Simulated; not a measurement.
Effect of the nuclear size on neutral meitnerium, [Rn] 5f14 6d7 7s2. Method: Dirac Kohn-Sham, PBE, spin-unpolarised, spherical densities, finite nucleus; open shells fill j = l - 1/2 first; Fermi nuclear charge, rms radius 6.02 fm; computed with a radial shooting solver on a logarithmic mesh with Libxc functionals. The rms radius is varied about that value; shifts are against it.

rms radius (fm)	total energy shift (eV)	density at nucleus (e/bohr^3)	1s1/2 shift (meV)	2s1/2 shift (meV)	6s1/2 shift (meV)	6p1/2 shift (meV)	7s1/2 shift (meV)	6d5/2 shift (meV)	7p1/2 (empty) shift (meV)
5.1468	-540	3.062e+07	-195000	-40200	-182	-17.9	-16.9	7.49	1.33
5.6705	-218	2.816e+07	-78700	-16200	-73.2	-7.24	-6.78	3.02	0.534
6.0196	0	2.675e+07	0.000	0.000	0.000	0.000	0.000	0.000	0.000
6.5794	353	2.477e+07	128000	26200	118	11.8	11.0	-4.89	-0.861
6.766	471	2.417e+07	170000	35000	158	15.8	14.6	-6.53	-1.15

Slopes of the eigenvalues against <r^2> in GHz/fm^2, as finite differences over the two radii next to the reference (eigenvalue slopes, not the field-shift constants of lines): 1s1/2 4480000, 2s1/2 919000, 6s1/2 4160, 6p1/2 414, 7s1/2 386, 6d5/2 -172, 7p1/2 (empty) -30.3.

Timing: 5 timed runs behind this took 0.25 s of wall time each, on one thread (processor not recorded).
